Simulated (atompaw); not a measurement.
## Scattering properties, PAW (atompaw) potential for zinc

zinc (Zn), PAW, made with atompaw 4.2.0.5 (PBEsol, non-relativistic). Core [Ne], reference 3s2 3p6 3d10 4s0.5 4p0 (charge +1.5). Waves: 3s (bound): rc 1.05 bohr; 4s (bound): rc 0.95 bohr; 3p (bound): rc 1.25 bohr; 4p (bound, empty): rc 1.55 bohr; 3d (bound): rc 1.55 bohr; 3d channel at 1.9 Ry: rc 1.55 bohr. Local part: vpsmatchnc scheme with l = 3 at -0.5 Ry, radius 1.50 bohr. Core correction: smooth core density matched at 0.80 bohr. Augmentation charge: sinc compensation charge, radius 1.55 bohr; PAW radius 1.55 bohr; waves and projectors: custom polynom2 7 10 vanderbiltortho.

The phase is arctan(r·u′/u) with u = r·R(r), unwrapped; energies in Ry, scanned from -12 to 5 Ry. A pole is an energy at which the radial function vanishes at the test radius. The pseudo phase is shifted by a multiple of π to meet the all-electron one at the reference energy, and phase errors are pseudo minus all-electron; the curves can meet again beyond the range given. Levels narrower than the energy grid can be missing from the lists of poles.

Q: For each channel, where are the poles, and over which energies does the pseudopotential scatter like the atom?

A:

```csv
channel,radius (bohr),reference energy (Ry),"poles, all-electron","poles, pseudo",unbroken range about the reference energy with phases within 0.05 rad,phase error 1 Ry above the reference energy (rad)
s,1.56,-1.32,-10.07,-10.07,the whole range,-0.000
p,1.56,-0.84,-6.84,-6.84,below 1.2,-0.004
d,1.56,-1.87,-1.18,-1.18,below 4.3,+0.001
```

Phases in the s channel:

```json
{"E (Ry)": "-12.00", "all-electron": "1.314", "pseudo": "1.314"}
{"E (Ry)": "-11.76", "all-electron": "1.301", "pseudo": "1.301"}
{"E (Ry)": "-11.52", "all-electron": "1.284", "pseudo": "1.284"}
{"E (Ry)": "-11.28", "all-electron": "1.259", "pseudo": "1.259"}
{"E (Ry)": "-11.04", "all-electron": "1.217", "pseudo": "1.217"}
{"E (Ry)": "-10.80", "all-electron": "1.123", "pseudo": "1.123"}
{"E (Ry)": "-10.56", "all-electron": "0.735", "pseudo": "0.735"}
{"E (Ry)": "-10.32", "all-electron": "-1.174", "pseudo": "-1.174"}
{"E (Ry)": "-10.08", "all-electron": "-1.563", "pseudo": "-1.563"}
{"E (Ry)": "-9.84", "all-electron": "-1.658", "pseudo": "-1.658"}
{"E (Ry)": "-9.60", "all-electron": "-1.702", "pseudo": "-1.702"}
{"E (Ry)": "-9.36", "all-electron": "-1.728", "pseudo": "-1.728"}
{"E (Ry)": "-9.12", "all-electron": "-1.746", "pseudo": "-1.746"}
{"E (Ry)": "-8.88", "all-electron": "-1.760", "pseudo": "-1.760"}
{"E (Ry)": "-8.64", "all-electron": "-1.771", "pseudo": "-1.771"}
{"E (Ry)": "-8.40", "all-electron": "-1.781", "pseudo": "-1.781"}
{"E (Ry)": "-8.16", "all-electron": "-1.790", "pseudo": "-1.790"}
{"E (Ry)": "-7.92", "all-electron": "-1.798", "pseudo": "-1.799"}
{"E (Ry)": "-7.68", "all-electron": "-1.807", "pseudo": "-1.807"}
{"E (Ry)": "-7.44", "all-electron": "-1.815", "pseudo": "-1.815"}
{"E (Ry)": "-7.20", "all-electron": "-1.822", "pseudo": "-1.822"}
{"E (Ry)": "-6.96", "all-electron": "-1.830", "pseudo": "-1.830"}
{"E (Ry)": "-6.72", "all-electron": "-1.838", "pseudo": "-1.838"}
{"E (Ry)": "-6.48", "all-electron": "-1.847", "pseudo": "-1.847"}
{"E (Ry)": "-6.24", "all-electron": "-1.855", "pseudo": "-1.855"}
{"E (Ry)": "-6.00", "all-electron": "-1.864", "pseudo": "-1.864"}
{"E (Ry)": "-5.76", "all-electron": "-1.874", "pseudo": "-1.874"}
{"E (Ry)": "-5.52", "all-electron": "-1.884", "pseudo": "-1.884"}
{"E (Ry)": "-5.28", "all-electron": "-1.894", "pseudo": "-1.894"}
{"E (Ry)": "-5.04", "all-electron": "-1.905", "pseudo": "-1.905"}
{"E (Ry)": "-4.80", "all-electron": "-1.918", "pseudo": "-1.918"}
{"E (Ry)": "-4.56", "all-electron": "-1.931", "pseudo": "-1.931"}
{"E (Ry)": "-4.32", "all-electron": "-1.945", "pseudo": "-1.945"}
{"E (Ry)": "-4.08", "all-electron": "-1.960", "pseudo": "-1.960"}
{"E (Ry)": "-3.84", "all-electron": "-1.978", "pseudo": "-1.978"}
{"E (Ry)": "-3.60", "all-electron": "-1.996", "pseudo": "-1.996"}
{"E (Ry)": "-3.36", "all-electron": "-2.017", "pseudo": "-2.017"}
{"E (Ry)": "-3.12", "all-electron": "-2.040", "pseudo": "-2.040"}
{"E (Ry)": "-2.88", "all-electron": "-2.067", "pseudo": "-2.067"}
{"E (Ry)": "-2.64", "all-electron": "-2.096", "pseudo": "-2.096"}
{"E (Ry)": "-2.40", "all-electron": "-2.130", "pseudo": "-2.130"}
{"E (Ry)": "-2.16", "all-electron": "-2.169", "pseudo": "-2.169"}
{"E (Ry)": "-1.92", "all-electron": "-2.214", "pseudo": "-2.214"}
{"E (Ry)": "-1.68", "all-electron": "-2.266", "pseudo": "-2.266"}
{"E (Ry)": "-1.44", "all-electron": "-2.329", "pseudo": "-2.329"}
{"E (Ry)": "-1.20", "all-electron": "-2.402", "pseudo": "-2.402"}
{"E (Ry)": "-0.96", "all-electron": "-2.491", "pseudo": "-2.491"}
{"E (Ry)": "-0.72", "all-electron": "-2.597", "pseudo": "-2.597"}
{"E (Ry)": "-0.48", "all-electron": "-2.723", "pseudo": "-2.723"}
{"E (Ry)": "-0.24", "all-electron": "-2.870", "pseudo": "-2.870"}
{"E (Ry)": "0.00", "all-electron": "-3.037", "pseudo": "-3.037"}
{"E (Ry)": "0.24", "all-electron": "-3.217", "pseudo": "-3.217"}
{"E (Ry)": "0.48", "all-electron": "-3.399", "pseudo": "-3.400"}
{"E (Ry)": "0.72", "all-electron": "-3.573", "pseudo": "-3.574"}
{"E (Ry)": "0.96", "all-electron": "-3.729", "pseudo": "-3.730"}
{"E (Ry)": "1.20", "all-electron": "-3.865", "pseudo": "-3.866"}
{"E (Ry)": "1.44", "all-electron": "-3.979", "pseudo": "-3.980"}
{"E (Ry)": "1.68", "all-electron": "-4.075", "pseudo": "-4.076"}
{"E (Ry)": "1.92", "all-electron": "-4.155", "pseudo": "-4.156"}
{"E (Ry)": "2.16", "all-electron": "-4.222", "pseudo": "-4.223"}
{"E (Ry)": "2.40", "all-electron": "-4.279", "pseudo": "-4.280"}
{"E (Ry)": "2.64", "all-electron": "-4.327", "pseudo": "-4.329"}
{"E (Ry)": "2.88", "all-electron": "-4.369", "pseudo": "-4.370"}
{"E (Ry)": "3.12", "all-electron": "-4.405", "pseudo": "-4.406"}
{"E (Ry)": "3.36", "all-electron": "-4.437", "pseudo": "-4.438"}
{"E (Ry)": "3.60", "all-electron": "-4.465", "pseudo": "-4.466"}
{"E (Ry)": "3.84", "all-electron": "-4.489", "pseudo": "-4.490"}
{"E (Ry)": "4.08", "all-electron": "-4.511", "pseudo": "-4.513"}
{"E (Ry)": "4.32", "all-electron": "-4.531", "pseudo": "-4.533"}
{"E (Ry)": "4.56", "all-electron": "-4.549", "pseudo": "-4.551"}
{"E (Ry)": "4.80", "all-electron": "-4.566", "pseudo": "-4.567"}
```

Cost: the atompaw run behind this took 0.83 s on one thread (processor not recorded).
